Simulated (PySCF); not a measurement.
Species: C4H5Cl2F.
SMILES with atom numbers: `[F:1][C@@H:2]1[CH2:3][C@H:4]1[CH:5]([Cl:6])[Cl:7]` (hydrogens: H8 on C2; H9, H10 on C3; H11 on C4; H12 on C5)

Method: PySCF, PBE0-D3(BJ)/def2-SVP geometry optimisation, gas phase.

Problem. List the bond lengths, angles and torsions at this level.

Solution. 
```tsv
bond	length (Å)
F1–C2	1.351
C2–C3	1.487
C3–C4	1.510
C4–C5	1.492
C5–Cl6	1.784
C5–Cl7	1.782
C2–C4	1.491
C2–H8	1.096
C3–H9	1.092
C3–H10	1.094
C4–H11	1.094
C5–H12	1.098
```

A selection of angles:
```tsv
angle	degrees
F1–C2–C3	118.5
F1–C2–C4	117.8
F1–C2–H8	112.1
C3–C2–C4	60.9
C3–C2–H8	119.6
C4–C2–H8	119.1
C2–C3–C4	59.6
C2–C3–H9	117.1
C2–C3–H10	118.6
C4–C3–H9	116.5
C4–C3–H10	118.8
H9–C3–H10	115.1
C3–C4–C5	120.1
C3–C4–H11	116.6
C5–C4–H11	114.4
C2–C4–C3	59.4
C2–C4–C5	119.8
C2–C4–H11	115.7
C4–C5–Cl6	110.8
C4–C5–Cl7	110.7
C4–C5–H12	111.8
Cl6–C5–Cl7	110.8
Cl6–C5–H12	106.0
Cl7–C5–H12	106.4
```

Dihedral angles: F1–C2–C3–C4 -108° (anticlinal); C2–C3–C4–C5 -109° (anticlinal); C3–C4–C5–Cl6 -81° (synclinal); F1–C2–C4–C3 109° (anticlinal).

The 3-membered ring C2–C3–C4 has internal angles of 59.4° to 60.9°. The 4 C–C bonds span 1.487 Å (C2–C3, drawn single) to 1.510 Å (C3–C4, drawn single), a spread of 0.023 Å.

Point group: C1 (no symmetry element, even within 0.4 Å). No frequency check. The numbers are those of one conformer.

The PBE0-D3(BJ)/def2-SVP geometry optimisation behind this (12 atoms in its input) needed 2.2 min of wall time on one thread (processor not recorded).
